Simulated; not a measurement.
Isolated molecules relaxed with PBE0-D4/def2-TZVP; ΔE leaves out vibrations. CCSD(T)/CBS is the MP2 limit (def2-TZVPP, def2-QZVPP) plus CCSD(T) − MP2 in def2-TZVPP, frozen cores. Functionals use def2-TZVPP. B3LYP here is the variant with VWN-RPA as its local correlation; programs differ in this. def2 core potentials past Kr. For Sn outer-core shells are correlated without core-valence functions, which leaves a few kJ/mol of doubt a bond. Each species was taken in one conformer, which may not be the lowest.

Consider the substitution at a C–Si bond: `C[SiH2][SiH2]F` + `C[NH][SnH2][OH]` → `C[N](C)[SnH2][OH]` + `F[SiH2][SiH3]`.

```json
{"level": "PBE-D4", "ΔE (kJ/mol)": "68.0", "difference from CCSD(T)/CBS": "0.2"}
{"level": "r2SCAN-D4", "ΔE (kJ/mol)": "70.5", "difference from CCSD(T)/CBS": "2.7"}
{"level": "PBE0-D4", "ΔE (kJ/mol)": "69.2", "difference from CCSD(T)/CBS": "1.4"}
{"level": "B3LYP-D4", "ΔE (kJ/mol)": "66.9", "difference from CCSD(T)/CBS": "-0.9"}
{"level": "ωB97X-V", "ΔE (kJ/mol)": "66.7", "difference from CCSD(T)/CBS": "-1.1"}
{"level": "ωB97M-V", "ΔE (kJ/mol)": "70.5", "difference from CCSD(T)/CBS": "2.7"}
{"level": "B2PLYP", "ΔE (kJ/mol)": "69.6", "difference from CCSD(T)/CBS": "1.8"}
{"level": "PBE", "ΔE (kJ/mol)": "70.2", "difference from CCSD(T)/CBS": "2.4"}
{"level": "r2SCAN", "ΔE (kJ/mol)": "71.1", "difference from CCSD(T)/CBS": "3.3"}
{"level": "PBE0", "ΔE (kJ/mol)": "71.1", "difference from CCSD(T)/CBS": "3.3"}
{"level": "B3LYP", "ΔE (kJ/mol)": "70.4", "difference from CCSD(T)/CBS": "2.6"}
{"level": "HF/def2-TZVPP", "ΔE (kJ/mol)": "68.1", "difference from CCSD(T)/CBS": "0.3"}
{"level": "MP2/def2-TZVPP", "ΔE (kJ/mol)": "68.4", "difference from CCSD(T)/CBS": "0.6"}
{"level": "SCS-MP2/def2-TZVPP", "ΔE (kJ/mol)": "66.2", "difference from CCSD(T)/CBS": "-1.6"}
{"level": "CCSD/def2-TZVPP", "ΔE (kJ/mol)": "66.6", "difference from CCSD(T)/CBS": "-1.2"}
{"level": "CCSD(T)/def2-TZVPP", "ΔE (kJ/mol)": "65.8", "difference from CCSD(T)/CBS": "-2.0"}
{"level": "HF/def2-QZVPP", "ΔE (kJ/mol)": "68.0", "difference from CCSD(T)/CBS": "0.2"}
{"level": "MP2/def2-QZVPP", "ΔE (kJ/mol)": "69.5", "difference from CCSD(T)/CBS": "1.7"}
{"level": "SCS-MP2/def2-QZVPP", "ΔE (kJ/mol)": "67.5", "difference from CCSD(T)/CBS": "-0.3"}
{"level": "HF/CBS(def2)", "ΔE (kJ/mol)": "68.0", "difference from CCSD(T)/CBS": "0.2"}
{"level": "MP2/CBS(def2)", "ΔE (kJ/mol)": "70.3", "difference from CCSD(T)/CBS": "2.5"}
{"level": "CCSD/CBS(def2)", "ΔE (kJ/mol)": "68.6", "difference from CCSD(T)/CBS": "0.8"}
{"level": "CCSD(T)/CBS", "ΔE (kJ/mol)": "67.8", "difference from CCSD(T)/CBS": "0"}
```

Largest T1 diagnostic among the species: 0.013.

The D4 term adds −3.5 kJ/mol with B3LYP and −1.8 kJ/mol with PBE0; it sums over pairs of atoms, weighted by their polarisabilities, and B3LYP, whose exchange is more repulsive, gets the larger term.

CCSD(T)/CBS has its own doubt, a few kJ/mol and more with outer-core shells, so smaller differences from it don't rank the levels.

Wall-clock times of runs on species here (8 to 14 atoms): PBE-D4/def2-TZVPP single point (4 runs), 1.4 to 2.3 s each on 2 to 4 threads, plus one NVIDIA H100 GPU for one of the runs; r2SCAN-D4/def2-TZVPP single point (4 runs), 2.4 to 4.4 s each on 2 to 4 threads, plus one NVIDIA H100 GPU for one of the runs; wB97X-V/def2-TZVPP single point (4 runs), 2.2 to 7.5 s each on 2 to 4 threads, plus one NVIDIA H100 GPU for one of the runs; wB97M-V/def2-TZVPP single point (4 runs), 3.3 to 11 s each on 2 to 4 threads, plus one NVIDIA H100 GPU for one of the runs; PBE0-D4/def2-TZVP relaxation (4 runs), 8.5 to 25 s each on 2 to 4 threads, plus one NVIDIA H100 GPU for one of the runs; PBE0-D4/def2-TZVP vibrational analysis (2 runs), 40 to 95 s each on 2 to 4 threads. They ran on various AMD EPYC and Arm Neoverse processors (where recorded). Some hosts and some GPUs were shared, and the program was a development build.
